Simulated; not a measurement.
Input:

```yaml
crystal:
  periodic: [false, false, false]
  atoms:
    - { symbol: Ga, position_ang: [0.074836, -0.142536, -0.102378] }
    - { symbol: H, position_ang: [-0.052485, 0.384155, 1.375646] }
    - { symbol: O, position_ang: [1.696511, -0.275793, -0.865405] }
    - { symbol: H, position_ang: [1.628232, -0.620359, -1.776234] }
    - { symbol: O, position_ang: [-1.267311, -0.676677, -1.188105] }
    - { symbol: H, position_ang: [-2.141523, -0.604572, -0.763006] }
    - { symbol: C, position_ang: [-0.039067, 0.131674, 3.678995] }
    - { symbol: F, position_ang: [-0.81395, -0.948714, 3.752892] }
    - { symbol: F, position_ang: [1.217584, -0.159062, 3.993699] }
    - { symbol: F, position_ang: [-0.512627, 1.113184, 4.439496] }
magnetization:
  spin_polarized: true
  initial_magnetization: 1
basis:
  gaussian: { orbitals: def2-SVP }
hamiltonian:
  xc: pbe
md:
  timestep: 0.5
  n_steps: 200
  ensemble: nve
  temperature: 300.0
  initial_velocities: maxwell_boltzmann
  seed: 8565
```

Run as:

```bash
$ dft run input.yaml --threads 4 --pin off --max-ram 5120MiB --backend cpu --events-out ev --progress --plain --runs-dir out
```

Hardware: 4 threads of Arm Neoverse V1, on a shared host.

Task: Roughly how long does this run take, and how much memory?

Result: 7.5 min, with a peak of 0.22 GiB, for 201 ionic steps.
